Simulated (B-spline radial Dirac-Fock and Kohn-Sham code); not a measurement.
Binding energies of Np⁵⁺ in different valence configurations

Method: ΔSCF Dirac-Fock with Breit, self-energy and vacuum polarisation, finite nucleus, configuration average. Computed with a radial atomic solver. Correlation energy is missing from these numbers.

Reference: the tabulated ground configuration [Rn] 5f2, with 2s 22500.2 eV, 2p1/2 21667.8 eV, 3d3/2 3920.2 eV, 4f5/2 483.2 eV, 5p1/2 341.0 eV, 5p3/2 282.3 eV, Kα1 101053.5 eV, Kβ1 114220.2 eV, Lα1 13941.9 eV, Lβ2 16834.3 eV.

Shifts from the reference in eV.

| configuration | average energy | 2s | 2p1/2 | 3d3/2 | 4f5/2 | 5p1/2 | 5p3/2 | Kα1 | Kβ1 | Lα1 | Lβ2 |
| --- | --- | --- | --- | --- | --- | --- | --- | --- | --- | --- | --- |
| [Rn] 5f1 7p1 | +26.08 | +10.83 | +10.71 | +11.28 | +11.01 | +10.37 | +10.06 | -0.62 | -1.13 | -0.46 | -0.22 |
| [Rn] 5f1 7s1 | +17.83 | +9.63 | +9.50 | +10.05 | +9.79 | +9.16 | +8.86 | -0.64 | -1.14 | -0.45 | -0.22 |
| [Rn] 6d2 | +27.60 | +13.66 | +13.43 | +14.66 | +14.27 | +13.17 | +12.54 | -0.93 | -2.06 | -1.03 | -0.73 |
| [Rn] 7s2 | +41.25 | +19.77 | +19.46 | +20.62 | +20.03 | +18.63 | +17.98 | -1.28 | -2.32 | -0.93 | -0.40 |
| [Rn] 5f1 6d1 | +12.27 | +6.71 | +6.61 | +7.20 | +7.02 | +6.52 | +6.23 | -0.45 | -1.00 | -0.50 | -0.37 |
